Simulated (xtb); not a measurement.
xtb input (GFN2-xTB):

```bash
xtb mol.xyz --gfn 2 --sp --chrg 1 --uhf 0
```
mol.xyz:
```
9

C      1.96912325    -0.03377675    -0.12648979
C      0.81105554    -0.26550758     0.08309716
C     -0.55304095    -0.56051566     0.35014958
O     -1.41501233     0.60208093    -0.31443698
H      3.00127502     0.16506653    -0.31263349
H     -0.82389562    -0.53569568     1.40381369
H     -0.94333264    -1.43526246    -0.16407876
H     -0.95157021     1.46230547    -0.28268748
H     -2.32520489     0.68573853     0.03054012
```

Output:

```
-----------------------------------------------------------
     |                   =====================                   |
     |                           x T B                           |
     |                   =====================                   |
     |                         S. Grimme                         |
     |          Mulliken Center for Theoretical Chemistry        |
     |                    University of Bonn                     |
      -----------------------------------------------------------

   xtb is free software: you can redistribute it and/or modify it under
   the terms of the GNU Lesser General Public License as published by
   the Free Software Foundation, either version 3 of the License, or
   (at your option) any later version.

   xtb is distributed in the hope that it will be useful,
   but WITHOUT ANY WARRANTY; without even the implied warranty of
   MERCHANTABILITY or FITNESS FOR A PARTICULAR PURPOSE.  See the
   GNU Lesser General Public License for more details.

   Cite this work as:
   * C. Bannwarth, E. Caldeweyher, S. Ehlert, A. Hansen, P. Pracht,
     J. Seibert, S. Spicher, S. Grimme, WIREs Comput. Mol. Sci., 2020, 11,
     e01493. DOI: 10.1002/wcms.1493

   for GFN2-xTB:
   * C. Bannwarth, S. Ehlert and S. Grimme., J. Chem. Theory Comput., 2019,
     15, 1652-1671. DOI: 10.1021/acs.jctc.8b01176
   for GFN1-xTB:
   * S. Grimme, C. Bannwarth, P. Shushkov, J. Chem. Theory Comput., 2017,
     13, 1989-2009. DOI: 10.1021/acs.jctc.7b00118
   for GFN0-xTB:
   * P. Pracht, E. Caldeweyher, S. Ehlert, S. Grimme, ChemRxiv, 2019, preprint.
     DOI: 10.26434/chemrxiv.8326202.v1
   for GFN-FF:
   * S. Spicher and S. Grimme, Angew. Chem. Int. Ed., 2020, 59, 15665-15673.
     DOI: 10.1002/anie.202004239

   for ALPB and GBSA implicit solvation:
   * S. Ehlert, M. Stahn, S. Spicher, S. Grimme, J. Chem. Theory Comput.,
     2021, 17, 4250-4261. DOI: 10.1021/acs.jctc.1c00471

   for ddCOSMO and CPCM-X implicit solvation:
   * M. Stahn, S. Ehlert, S. Grimme, J. Phys. Chem. A,
     2023, XX, XXXX-XXXX. DOI: 10.1021/acs.jpca.3c04382

   for DFT-D4:
   * E. Caldeweyher, C. Bannwarth and S. Grimme, J. Chem. Phys., 2017,
     147, 034112. DOI: 10.1063/1.4993215
   * E. Caldeweyher, S. Ehlert, A. Hansen, H. Neugebauer, S. Spicher,
     C. Bannwarth and S. Grimme, J. Chem. Phys., 2019, 150, 154122.
     DOI: 10.1063/1.5090222
   * E. Caldeweyher, J.-M. Mewes, S. Ehlert and S. Grimme, Phys. Chem. Chem. Phys.
     2020, 22, 8499-8512. DOI: 10.1039/D0CP00502A

   for sTDA-xTB:
   * S. Grimme and C. Bannwarth, J. Chem. Phys., 2016, 145, 054103.
     DOI: 10.1063/1.4959605

   in the mass-spec context:
   * V. Asgeirsson, C. Bauer and S. Grimme, Chem. Sci., 2017, 8, 4879.
[...]
 integral evaluation            ...        0 min,  0.000 sec ( 11.426%)
 iterations                     ...        0 min,  0.002 sec ( 56.534%)
 molecular gradient             ...        0 min,  0.001 sec ( 23.222%)
 printout                       ...        0 min,  0.000 sec (  3.870%)

         :::::::::::::::::::::::::::::::::::::::::::::::::::::
         ::                     SUMMARY                     ::
         :::::::::::::::::::::::::::::::::::::::::::::::::::::
         :: total energy             -12.466108770144 Eh    ::
         :: gradient norm              0.036087797504 Eh/a0 ::
         :: HOMO-LUMO gap              4.835482857658 eV    ::
         ::.................................................::
         :: SCC energy               -12.689875876306 Eh    ::
         :: -> isotropic ES            0.117520256324 Eh    ::
         :: -> anisotropic ES         -0.009610353407 Eh    ::
         :: -> anisotropic XC          0.013367533578 Eh    ::
         :: -> dispersion             -0.002755853958 Eh    ::
         :: repulsion energy           0.223767106162 Eh    ::
         :: add. restraining           0.000000000000 Eh    ::
         :: total charge               1.000000000000 e     ::
         :::::::::::::::::::::::::::::::::::::::::::::::::::::

           -------------------------------------------------
          |                Property Printout                |
           -------------------------------------------------

    * Orbital Energies and Occupations

         #    Occupation            Energy/Eh            Energy/eV
      -------------------------------------------------------------
         1        2.0000           -0.9839160             -26.7737
         2        2.0000           -0.8884029             -24.1747
         3        2.0000           -0.8733248             -23.7644
         4        2.0000           -0.8194346             -22.2980
         5        2.0000           -0.8056427             -21.9227
         6        2.0000           -0.7809116             -21.2497
         7        2.0000           -0.7313122             -19.9000
         8        2.0000           -0.7078324             -19.2611
         9        2.0000           -0.6652455             -18.1023
        10        2.0000           -0.6230348             -16.9536
        11        2.0000           -0.6080510             -16.5459 (HOMO)
        12                         -0.4303503             -11.7104 (LUMO)
        13                         -0.3486337              -9.4868
        14                         -0.2933693              -7.9830
Note: The following floating-point exceptions are signalling: IEEE_UNDERFLOW_FLAG IEEE_DENORMAL
normal termination of xtb
        15                         -0.1795611              -4.8861
        16                         -0.1287468              -3.5034
        17                         -0.0587757              -1.5994
        18                         -0.0078434              -0.2134
        19                          0.0372498               1.0136
        20                          0.1513642               4.1188
        21                          1.2300642              33.4718
      -------------------------------------------------------------
                  HL-Gap            0.1777007 Eh            4.8355 eV
             Fermi-level           -0.5192007 Eh          -14.1282 eV

     #   Z          covCN         q      C6AA      α(0)
     1   6 C        1.908    -0.029    31.876     9.118
     2   6 C        1.961    -0.012    31.392     9.048
     3   6 C        3.620     0.062    19.988     6.447
     4   8 O        2.397    -0.258    18.237     5.768
     5   1 H        0.927     0.161     1.319     1.796
     6   1 H        0.925     0.135     1.501     1.916
     7   1 H        0.925     0.156     1.352     1.818
     8   1 H        0.803     0.394     0.496     1.107
     9   1 H        0.803     0.392     0.500     1.111

 Mol. C6AA /au·bohr⁶  :        618.641543
 Mol. C8AA /au·bohr⁸  :      14550.029948
 Mol. α(0) /au        :         38.127963

Wiberg/Mayer (AO) data.
largest (>0.10) Wiberg bond orders for each atom

 ---------------------------------------------------------------------------
     #   Z sym  total        # sym  WBO       # sym  WBO       # sym  WBO
 ---------------------------------------------------------------------------
     1   6 C    3.943 --     2 C    2.845     5 H    0.952
     2   6 C    3.976 --     1 C    2.845     3 C    1.103
     3   6 C    3.799 --     2 C    1.103     6 H    0.949     7 H    0.940
                             4 O    0.747
     4   8 O    2.464 --     9 H    0.833     8 H    0.830     3 C    0.747
     5   1 H    0.974 --     1 C    0.952
     6   1 H    0.982 --     3 C    0.949
     7   1 H    0.976 --     3 C    0.940
     8   1 H    0.845 --     4 O    0.830
     9   1 H    0.847 --     4 O    0.833
 ---------------------------------------------------------------------------

Topologies differ in total number of bonds
Writing topology from bond orders to xtbtopo.mol

molecular dipole:
                 x           y           z       tot (Debye)
 q only:       -1.503       0.735       0.225
   full:       -1.710       0.947       0.338       5.043
molecular quadrupole (traceless):
                xx          xy          yy          xz          yz          zz
 q only:        9.755      -3.098      -2.154      -1.740      -1.020      -7.601
  q+dip:       13.330      -2.293      -3.723      -3.515      -0.428      -9.608
   full:       11.330      -3.370      -2.417      -2.731      -0.783      -8.913

           -------------------------------------------------
          | TOTAL ENERGY              -12.466108770144 Eh   |
          | GRADIENT NORM               0.036087797504 Eh/α |
          | HOMO-LUMO GAP               4.835482857658 eV   |
           -------------------------------------------------

------------------------------------------------------------------------
------------------------------------------------------------------------
 total:
 SCF:
```
